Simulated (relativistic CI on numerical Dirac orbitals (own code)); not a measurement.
## Radial parameters of Cn⁵³⁺

These numbers are calculated, not measured: Dirac-Coulomb-Breit CI, KLI orbitals optimised for each configuration, model QED (radiative potential, 1s self-energy scaled to tabulated hydrogen-like ionisation energies up to Z = 110 and extrapolated), unscaled Slater integrals (own radial code, finite nucleus).

Slater integrals F^k, G^k are unscaled and averaged over j, outside the closed core [Ar] 3d10; ζ comes from projecting the Hamiltonian with its Breit term on Σ l·s of the shell.

- 4s2.4p6.4d10.4f13: ζ(4f) = 87443 cm⁻¹; <r>(4f) = 0.2396, <r^2>(4f) = 0.06539 (bohr units).
- 4s2.4p6.4d9.4f14: ζ(4d) = 415880 cm⁻¹; <r>(4d) = 0.2565, <r^2>(4d) = 0.07546 (bohr units).
- 4s2.4p6.4d10.4f12.5s: F^2(4f,4f) = 444010, F^4(4f,4f) = 290640, F^6(4f,4f) = 212950, ζ(4f) = 88483, G^3(4f,5s) = 65958 cm⁻¹; <r>(4f) = 0.2385, <r^2>(4f) = 0.0648, <r>(5s) = 0.4114, <r^2>(5s) = 0.1893 (bohr units).

Averages of the first 10 configurations, taken without configuration mixing, which lowers the lowest level and can move excited configurations by several eV; other configurations of the list can lie among them:

```csv
Configuration,Parity,States,Average energy above the lowest level (eV)
4s2.4p6.4d10.4f13,odd,14,16.4
4s2.4p6.4d9.4f14,even,10,579.2
4s2.4p6.4d10.4f12.5s,even,182,463.8
4s2.4p6.4d10.4f11.5s2,odd,364,928.5
4s2.4p6.4d10.4f12.5p,odd,546,772.0
4s2.4p5.4d10.4f14,odd,6,1294.8
4s2.4p6.4d10.4f11.5s.5p,even,4368,1232.2
4s2.4p6.4d9.4f13.5s,odd,280,1022.2
4s2.4p6.4d10.4f12.5d,even,910,1070.3
4s2.4p6.4d9.4f12.5s2,even,910,1482.5
```

Cost: the calculation behind this took 1.4 s of wall time on one thread (processor not recorded).
